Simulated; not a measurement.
C₂H₆BClO, singlet: harmonic vibrations.

Input (in.yaml):

```yaml
crystal:
  periodic: [false, false, false]
  atoms:
    - {symbol: B, position_ang: [-0.463441, 0.105700, -0.241138]}
    - {symbol: O, position_ang: [0.661624, -0.021185, 0.477839]}
    - {symbol: C, position_ang: [1.665338, -0.987884, 0.225304]}
    - {symbol: C, position_ang: [-1.517488, 1.198925, 0.107514]}
    - {symbol: H, position_ang: [-1.210778, 1.803300, 0.962166]}
    - {symbol: Cl, position_ang: [-0.760022, -0.993352, -1.617421]}
    - {symbol: H, position_ang: [2.446466, -0.843371, 0.970570]}
    - {symbol: H, position_ang: [2.086008, -0.860306, -0.774073]}
    - {symbol: H, position_ang: [1.262300, -1.999014, 0.310056]}
    - {symbol: H, position_ang: [-1.684573, 1.857518, -0.749782]}
    - {symbol: H, position_ang: [-2.485435, 0.739771, 0.329064]}
basis:
  gaussian: {orbitals: def2-TZVP}
hamiltonian: {xc: pbe0, dispersion: d4}
phonons: {temperatures: {t_min: 298.15, t_max: 900, t_step: 200}}
```

Command:

```bash
dft run in.yaml --threads 4 --pin off --events-out ev --progress --plain --max-ram 9574MiB
```

What the program printed:

```
Functional definition: PBE0
  name "PBE0"
  cite "Adamo & Barone, J. Chem. Phys. 110, 6158 (1999) doi:10.1063/1.478522"
  cite "Perdew, Burke & Ernzerhof, Phys. Rev. Lett. 77, 3865 (1996) doi:10.1103/PhysRevLett.77.3865"
  parent pbe
  parameter a = 0.25
  parameter kappa = 0.804
  parameter beta = 0.06672455060314922
  exchange = (1 - a)*pbe_x(kappa = kappa, mu = beta*pi^2/3) + a*exact_x
  correlation = pbe_c(beta = beta)
1212 factors; their error is unknown
mean field evaluation 1: about -17404.4000 eV, gradient 6.4e1 eV
mean field evaluation 2: about -17399.3119 eV, gradient 8.0e1 eV
mean field evaluation 4: about -17412.8516 eV, gradient 3.4e0 eV
mean field evaluation 8: about -17412.8732 eV, gradient 5.9e-2 eV
mean field evaluation 16: about -17412.9046 eV, gradient 8.9e-5 eV
mean field -17412.90455892 eV, -639.9124396498 hartree, gradient 1.6e-5 eV, S^2 0.000000; 0 other end points of the search recorded, 0 dependent functions left out
the calculation of the forces begins
reference -17412.90459044 eV, -639.9124408080 hartree; 24, 24 occupied and 173, 173 virtual orbitals, 1212 factors
these checks for a lower state are left out or cut short: stability, starts, cluster_reference, orbital_swaps, neighbouring_geometries, increment
1212 factors; their error is unknown
Total energy: -17413.08114225 eV, -639.9189289675 hartree
Atom 0 at    -0.463441     0.105700    -0.241138 Å, force    -0.001162    -0.000543    -0.000747 eV/Å
Atom 1 at     0.661624    -0.021185     0.477839 Å, force     0.000037    -0.000054    -0.000086 eV/Å
Atom 2 at     1.665338    -0.987884     0.225304 Å, force     0.001756    -0.001296     0.000068 eV/Å
Atom 3 at    -1.517488     1.198925     0.107514 Å, force    -0.000554     0.000917    -0.000411 eV/Å
Atom 4 at    -1.210778     1.803300     0.962166 Å, force    -0.000093     0.000094     0.000292 eV/Å
Atom 5 at    -0.760022    -0.993352    -1.617421 Å, force     0.000787    -0.000357     0.000491 eV/Å
Atom 6 at     2.446466    -0.843371     0.970570 Å, force    -0.000367     0.000358    -0.000067 eV/Å
Atom 7 at     2.086008    -0.860306    -0.774073 Å, force     0.000065     0.000230    -0.000327 eV/Å
Atom 8 at     1.262300    -1.999014     0.310056 Å, force    -0.000419     0.000189     0.000186 eV/Å
Atom 9 at    -1.684573     1.857518    -0.749782 Å, force     0.000106     0.000535     0.000510 eV/Å
Atom 10 at    -2.485435     0.739771     0.329064 Å, force    -0.000156    -0.000074     0.000090 eV/Å
Dipole moment:     0.195901    -0.014118     0.134052 e Å
Vibrations: 78.15 85.49 182.35 212.81 277.55 460.91 464.41 585.44 831.94 886.89 1064.29 1089.05 1179.95 1199.44 1327.74 1395.15 1453.24 1453.86 1488.44 1493.61 1512.80 3051.69 3055.22 3116.97 3131.46 3148.42 3154.48 cm⁻¹, zero-point energy 2.317373 eV

[the SCF lines of later steps are left out]
```

The lines “mean field evaluation” count trial sets of orbitals through the whole run, from several starts and some on an approximate energy, so they need not fall steadily or lie above the final value.

The run took about 11 min on 4 CPU threads of an Intel Xeon (shared host).
